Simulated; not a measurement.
Species: Bk15+. Configuration: [Hg] 5f2. Calculated with a radial shooting solver on a logarithmic mesh with Libxc functionals: scalar-relativistic Kohn-Sham, exchange-only LDA, spin-polarised, spherical densities, point nucleus; open shells are filled with parallel spins first (spin-orbit coupling, left out, can overturn this in heavy ions).

Unscreened Slater integrals over Kohn-Sham orbitals (cm^-1). They are taken over the spin-up orbitals.

integral    value
F0(5f,5f)  218360
F2(5f,5f)  114000
F4(5f,5f)   76867
F6(5f,5f)   57426
F0(5f,6s)  188960
G3(5f,6s)   51255
F0(5f,5d)  236460
F2(5f,5d)  121150
F4(5f,5d)   81222
G1(5f,5d)  149390
G3(5f,5d)   94325
G5(5f,5d)   68172
F0(5f,5p)  246810
F2(5f,5p)  120580
G2(5f,5p)  106380
G4(5f,5p)   73262
F0(6s,6s)  172760
F0(6s,5d)  198740
G2(6s,5d)   35451
F0(6s,5p)  204010
G1(6s,5p)   21094
F0(5d,5d)  261180
F2(5d,5d)  138990
F4(5d,5d)   95440
F0(5d,5p)  276110
F2(5d,5p)  145510
G1(5d,5p)  182490
G3(5d,5p)  115720
F0(5p,5p)  294880
F2(5p,5p)  159020

Derived for the open shells (J is the average intra-shell exchange parameter used in DFT+U). 5f: F4/F2 = 0.674, F6/F2 = 0.504, J = (286 F2 + 195 F4 + 250 F6)/6435 = 9627 cm^-1.

Timing: the run behind this took 0.32 s of wall time on one thread (processor not recorded).
